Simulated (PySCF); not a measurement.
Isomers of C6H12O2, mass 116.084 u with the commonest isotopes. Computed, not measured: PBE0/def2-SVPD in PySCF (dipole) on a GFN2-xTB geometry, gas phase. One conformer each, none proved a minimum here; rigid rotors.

**Question.** Order these by radius of gyration √(Σ m r²/M), smallest first.
A. `[CH3:1][CH2:2][C@@H:3]1[CH2:4][O:5][C@H:6]1[O:7][CH3:8]` with C1–C2–C3–C4 174°, O5–C6–O7–C8 -69°
B. `[CH2:1]=[CH:2][CH2:3][CH:4]([O:5][CH3:6])[O:7][CH3:8]` with C1–C2–C3–C4 118°, C2–C3–C4–O5 -168°, C3–C4–O5–C6 88°, C3–C4–O7–C8 -174°
C. `[CH3:1][CH2:2][CH2:3][O:4][C:5](=[O:6])[CH2:7][CH3:8]` with C1–C2–C3–O4 176°, C2–C3–O4–C5 85°, C3–O4–C5–O6 2°, O4–C5–C7–C8 -127°
D. `[CH3:1][CH:2]([CH3:3])[CH2:4][CH2:5][O:6][CH:7]=[O:8]` with C1–C2–C4–C5 174°, C2–C4–C5–O6 -64°, C4–C5–O6–C7 109°, C5–O6–C7–O8 2°
E. `[CH3:1][CH2:2][O:3][CH2:4][CH2:5][C:6]([CH3:7])=[O:8]` with C1–C2–O3–C4 -69°, C2–O3–C4–C5 -163°, O3–C4–C5–C6 70°, C4–C5–C6–C7 -89°
F. `[CH3:1][C:2]1([CH3:3])[CH2:4][CH2:5][O:6][CH2:7][O:8]1` with C1–C2–C4–C5 162°, C2–C4–C5–O6 -52°, C4–C5–O6–C7 58°, C5–O6–C7–O8 -61°

**Answer.** F (1.797 Å), A (2.047 Å), D (2.088 Å), B (2.159 Å), E (2.260 Å), C (2.343 Å).

**Question.** Order these by rotational constant C, largest first.
A. `[CH3:1][CH2:2][C@@H:3]1[CH2:4][O:5][C@H:6]1[O:7][CH3:8]` with C1–C2–C3–C4 174°, O5–C6–O7–C8 -69°
B. `[CH2:1]=[CH:2][C@H:3]([CH2:4][O:5][CH3:6])[O:7][CH3:8]` with C1–C2–C3–C4 -99°, C2–C3–C4–O5 156°, C3–C4–O5–C6 180°, C2–C3–O7–C8 -165°
C. `[CH3:1][CH2:2][CH2:3][O:4][C:5](=[O:6])[CH2:7][CH3:8]` with C1–C2–C3–O4 176°, C2–C3–O4–C5 85°, C3–O4–C5–O6 2°, O4–C5–C7–C8 -127°
D. `[CH2:1]=[CH:2][CH2:3][CH:4]([O:5][CH3:6])[O:7][CH3:8]` with C1–C2–C3–C4 118°, C2–C3–C4–O5 -168°, C3–C4–O5–C6 88°, C3–C4–O7–C8 -174°
E. `[CH3:1][CH2:2][O:3][CH2:4][CH2:5][C:6]([CH3:7])=[O:8]` with C1–C2–O3–C4 -69°, C2–O3–C4–C5 -163°, O3–C4–C5–C6 70°, C4–C5–C6–C7 -89°
F. `[CH3:1][C:2]1([CH3:3])[CH2:4][CH2:5][O:6][CH2:7][O:8]1` with C1–C2–C4–C5 162°, C2–C4–C5–O6 -52°, C4–C5–O6–C7 58°, C5–O6–C7–O8 -61°

**Answer.** F (1609 MHz), A (1087 MHz), D (981.9 MHz), B (962.2 MHz), E (916.4 MHz), C (826.3 MHz).

**Question.** Order these by rotational constant B, largest first.
A. `[CH2:1]=[CH:2][CH2:3][CH:4]([O:5][CH3:6])[O:7][CH3:8]` with C1–C2–C3–C4 118°, C2–C3–C4–O5 -168°, C3–C4–O5–C6 88°, C3–C4–O7–C8 -174°
B. `[CH3:1][CH2:2][CH2:3][O:4][C:5](=[O:6])[CH2:7][CH3:8]` with C1–C2–C3–O4 176°, C2–C3–O4–C5 85°, C3–O4–C5–O6 2°, O4–C5–C7–C8 -127°
C. `[CH3:1][C:2]1([CH3:3])[CH2:4][CH2:5][O:6][CH2:7][O:8]1` with C1–C2–C4–C5 162°, C2–C4–C5–O6 -52°, C4–C5–O6–C7 58°, C5–O6–C7–O8 -61° (4,4-dimethyl-1,3-dioxane)
D. `[CH3:1][CH2:2][O:3][CH2:4][CH2:5][C:6]([CH3:7])=[O:8]` with C1–C2–O3–C4 -69°, C2–O3–C4–C5 -163°, O3–C4–C5–C6 70°, C4–C5–C6–C7 -89°
E. `[CH3:1][CH2:2][C@@H:3]1[CH2:4][O:5][C@H:6]1[O:7][CH3:8]` with C1–C2–C3–C4 174°, O5–C6–O7–C8 -69°
F. `[CH3:1][CH:2]([CH3:3])[CH2:4][CH2:5][O:6][CH:7]=[O:8]` with C1–C2–C4–C5 174°, C2–C4–C5–O6 -64°, C4–C5–O6–C7 109°, C5–O6–C7–O8 2°

**Answer.** C (1794 MHz), E (1485 MHz), A (1359 MHz), F (1271 MHz), D (979.8 MHz), B (865.1 MHz).

```json
{"SMILES": "C=CCC(OC)OC", "point group": "C1", "Ia (u·Å²)": "195.50", "Ib (u·Å²)": "371.77", "Ic (u·Å²)": "514.67", "κ": "-0.53", "μa (D)": "0.32", "μb (D)": "0.84", "μc (D)": "1.54"}
{"SMILES": "CCOCCC(C)=O", "point group": "C1", "Ia (u·Å²)": "118.08", "Ib (u·Å²)": "515.79", "Ic (u·Å²)": "551.51", "κ": "-0.96", "μa (D)": "2.63", "μb (D)": "0.35", "μc (D)": "1.46"}
{"SMILES": "CC[C@@H]1CO[C@H]1OC", "point group": "C1", "Ia (u·Å²)": "167.85", "Ib (u·Å²)": "340.39", "Ic (u·Å²)": "464.74", "κ": "-0.59", "μa (D)": "1.11", "μb (D)": "0.48", "μc (D)": "0.22"}
{"SMILES": "CC1(C)CCOCO1", "point group": "C1", "Ia (u·Å²)": "154.19", "Ib (u·Å²)": "281.65", "Ic (u·Å²)": "314.15", "κ": "-0.78", "μa (D)": "1.02", "μb (D)": "1.44", "μc (D)": "1.23"}
{"SMILES": "C=C[C@H](COC)OC", "point group": "C1", "Ia (u·Å²)": "204.17", "Ib (u·Å²)": "364.87", "Ic (u·Å²)": "525.24", "κ": "-0.44", "μa (D)": "1.17", "μb (D)": "1.07", "μc (D)": "0.13"}
{"SMILES": "CCCOC(=O)CC", "point group": "C1", "Ia (u·Å²)": "78.56", "Ib (u·Å²)": "584.18", "Ic (u·Å²)": "611.60", "κ": "-0.99", "μa (D)": "0.45", "μb (D)": "1.70", "μc (D)": "0.20"}
{"SMILES": "CC(C)CCOC=O", "point group": "C1", "Ia (u·Å²)": "153.59", "Ib (u·Å²)": "397.52", "Ic (u·Å²)": "460.97", "κ": "-0.84", "μa (D)": "0.97", "μb (D)": "1.78", "μc (D)": "0.17"}
```

Run times: 7 timed runs behind this (TDDFT PBE0/def2-SVPD; inputs of 20 atoms) needed 43 to 72 s of wall time each (median 59 s), on one thread of various AMD EPYC, Arm Neoverse and Intel Xeon processors. The hosts were shared, so the times are rough.
